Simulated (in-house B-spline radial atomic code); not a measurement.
Orbital energies and mean radii along the 77-electron series, configuration 1s2 2s2 2p6 3s2 3p6 3d10 4s2 4p6 4d10 4f14 5s2 5p6 5d3/2(4) 5d5/2(5). The effective charge is n√(-2ε), a non-relativistic measure. Computed with a radial B-spline atomic code at the basis-set limit: Dirac-Hartree-Fock, jj configuration that fills j = l - 1/2 first, finite nuclei.

| ion | Z | energy of 5p1/2 (Eh) | mean radius of 5p1/2 (bohr) | energy of 5s1/2 (Eh) | mean radius of 5s1/2 (bohr) | effective charge of 5p1/2 |
| --- | --- | --- | --- | --- | --- | --- |
| Ac12+ | 89 | -14.845 | 0.7443 | -17.068 | 0.71471 | 27.244 |
| Th13+ | 90 | -16.25 | 0.72457 | -18.555 | 0.6973 | 28.505 |
| Pa14+ | 91 | -17.713 | 0.70581 | -20.099 | 0.68062 | 29.76 |
| U15+ | 92 | -19.232 | 0.68793 | -21.701 | 0.66466 | 31.009 |
| Np16+ | 93 | -20.808 | 0.67088 | -23.361 | 0.64933 | 32.255 |
| Pu17+ | 94 | -22.441 | 0.65458 | -25.079 | 0.63464 | 33.497 |

Question: How does the screening of 5p1/2 change?

Answer: Z less the effective charge goes from 61.76 at Z = 89 to 60.50 at Z = 94; as the effective charge is taken from the energy by the non-relativistic formula, relativistic binding enters this too.

Cost: 6 timed runs behind this took 0.92 to 2.8 s of wall time each (median 1.3 s), on one thread (processor not recorded).
